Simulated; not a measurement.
Values are calculated unless marked as measured or tabulated.
Question: The bohrium ion Bh+, 106 electrons, occupied as [Rn] 5f14 6d4 7s1 7p1 (not the ground configuration). Code: a radial shooting solver on a logarithmic mesh with Libxc functionals. Model: Dirac Kohn-Sham, LDA (Slater exchange, Perdew-Wang correlation), spin-unpolarised, spherical densities, point nucleus; open shells fill j = l - 1/2 first.

Spin-orbit splittings of the eigenvalues, e(l+1/2) - e(l-1/2), with zeta = 2 splitting/(2l+1) and mean radii in bohr:

| shell | occ. | splitting (eV) | zeta (eV) | <r> j=l-1/2 | <r> j=l+1/2 |
|---|---|---|---|---|---|
| 2p | 6 | ? | ? | 0.03452 | 0.04707 |
| 3p | 6 | 2013 | 1342 | 0.1074 | 0.1298 |
| 3d | 10 | 362.0 | 144.8 | 0.1109 | 0.1171 |
| 4p | 6 | 563.1 | 375.4 | 0.2445 | 0.2862 |
| 4d | 10 | 94.78 | 37.91 | 0.2782 | 0.2896 |
| 4f | 14 | 27.33 | 7.808 | 0.2697 | 0.2750 |
| 5p | 6 | 155.7 | 103.8 | 0.5072 | 0.5921 |
| 5d | 10 | 22.43 | 8.970 | 0.6345 | 0.6616 |
| 5f | 14 | 4.091 | 1.169 | 0.8222 | 0.8446 |
| 6p | 6 | 27.96 | 18.64 | 1.145 | 1.399 |
| 6d | 4 | 1.862 | 0.7447 | 1.972 | 2.116 |
| 7p | 1 | 2.635 | 1.756 | 3.261 | 4.006 |

Estimate the 2p splitting.

Answer: 8411 eV (zeta = 5608 eV).

The run behind this took 0.32 s on one thread (processor not recorded).
